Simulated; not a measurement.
Ga III, configuration [Ar] 3d10 4s1. Calculated with a radial shooting solver on a logarithmic mesh with Libxc functionals: scalar-relativistic Kohn-Sham, PBEsol, spin-polarised, spherical densities, finite nucleus; open shells are filled with parallel spins first; Fermi nuclear charge, rms radius 3.9973 fm.

Normalised radial functions P(r) = r R(r), r in bohr:

r,3p up,4s up,4s down
0.002798,0.0029,0.0345,0.0347
0.003673,0.0049,0.0437,0.0440
0.004783,0.0079,0.0545,0.0548
0.006278,0.0131,0.0676,0.0680
0.00824,0.0215,0.0825,0.0830
0.01082,0.0350,0.0984,0.0990
0.0142,0.0565,0.1138,0.1145
0.01863,0.0899,0.1257,0.1265
0.02426,0.1385,0.1300,0.1308
0.03185,0.2104,0.1209,0.1216
0.04181,0.3082,0.0914,0.0920
0.05487,0.4300,0.0363,0.0366
0.07203,0.5613,-0.0435,-0.0438
0.09454,0.6670,-0.1347,-0.1356
0.1231,0.6889,-0.2055,-0.2068
0.1616,0.5570,-0.2172,-0.2185
0.2121,0.2180,-0.1292,-0.1299
0.2784,-0.3014,0.0549,0.0555
0.3654,-0.8592,0.2616,0.2634
0.4796,-1.2389,0.3646,0.3666
0.6296,-1.2824,0.2624,0.2625
0.8198,-1.0274,-0.0266,-0.0298
1.076,-0.6344,-0.4026,-0.4080
1.412,-0.2964,-0.6955,-0.6975
1.854,-0.0996,-0.7809,-0.7765
2.433,-0.0220,-0.6369,-0.6346
3.194,-0.0028,-0.3733,-0.3757
4.159,-0.0002,-0.1556,-0.1579
5.459,0.0000,-0.0396,-0.0414
7.165,0.0000,-0.0055,-0.0062

3p up: eigenvalue -119.04 eV, 1 radial node at r = 0.240 bohr, <r> = 0.680 bohr, 90 % of the charge inside 1.05 bohr. 4s up: eigenvalue -26.730 eV, 3 radial nodes at r = 0.0627, 0.259, 0.803 bohr, <r> = 2.06 bohr, 90 % of the charge inside 3.05 bohr. 4s down (empty): eigenvalue -25.112 eV, 3 radial nodes at r = 0.0627, 0.259, 0.802 bohr, <r> = 2.06 bohr, 90 % of the charge inside 3.06 bohr.

Cost: the calculation behind this took 0.16 s on one thread (processor not recorded).
